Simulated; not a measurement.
Valence configurations of Th (all share [Rn]). All-electron calculation, Dirac Kohn-Sham, BLYP, spin-unpolarised, spherical densities, finite nucleus; open shells fill j = l - 1/2 first; Fermi nuclear charge, rms radius 5.7848 fm. Program: a radial shooting solver on a logarithmic mesh with Libxc functionals. Energies are relative to 6d2 7s2; eigenvalues in eV.

[
 {"valence": "5f0.5 6d1.5 7s2", "E (eV)": "-0.013", "e(5f5/2)": "-2.258", "e(6d3/2)": "-2.704", "e(7p1/2)": "-", "e(7s1/2)": "-4.017"},
 {"valence": "6d2 7s2", "E (eV)": "0.000", "e(5f5/2)": "-", "e(6d3/2)": "-3.068", "e(7p1/2)": "-", "e(7s1/2)": "-4.164"},
 {"valence": "5f1 6d1 7s2", "E (eV)": "0.427", "e(5f5/2)": "-1.075", "e(6d3/2)": "-2.365", "e(7p1/2)": "-", "e(7s1/2)": "-3.869"},
 {"valence": "5f0.5 6d2 7s1.5", "E (eV)": "0.672", "e(5f5/2)": "-1.770", "e(6d3/2)": "-2.413", "e(7p1/2)": "-", "e(7s1/2)": "-3.836"},
 {"valence": "6d1.5 7s2 7p0.5", "E (eV)": "0.865", "e(5f5/2)": "-", "e(6d3/2)": "-3.804", "e(7p1/2)": "-1.877", "e(7s1/2)": "-4.668"},
 {"valence": "6d3 7s1", "E (eV)": "1.221", "e(5f5/2)": "-", "e(6d3/2)": "-2.452", "e(7p1/2)": "-", "e(7s1/2)": "-3.789"},
 {"valence": "6d1 7s2 7p1", "E (eV)": "1.929", "e(5f5/2)": "-", "e(6d3/2)": "-4.538", "e(7p1/2)": "-2.206", "e(7s1/2)": "-5.156"},
 {"valence": "7s2 7p2", "E (eV)": "4.674", "e(5f5/2)": "-", "e(6d3/2)": "-", "e(7p1/2)": "-2.833", "e(7s1/2)": "-6.088"},
 {"valence": "6d2 7p2", "E (eV)": "5.532", "e(5f5/2)": "-", "e(6d3/2)": "-4.501", "e(7p1/2)": "-2.352", "e(7s1/2)": "-"}
]

NIST lists [Rn] 6d2 7s2 as the ground configuration; this level of theory puts 5f0.5 6d1.5 7s2 lower, by 0.013 eV. The energies are those of spherical spin-averaged densities, not of single terms. No valid solution was reached for [Rn] 5f2 7s2.

Timing: 10 timed runs behind this (1 unconverged or failed) lasted 0.21 to 2.8 s of wall time each (median 0.34 s), on one thread (processor not recorded).
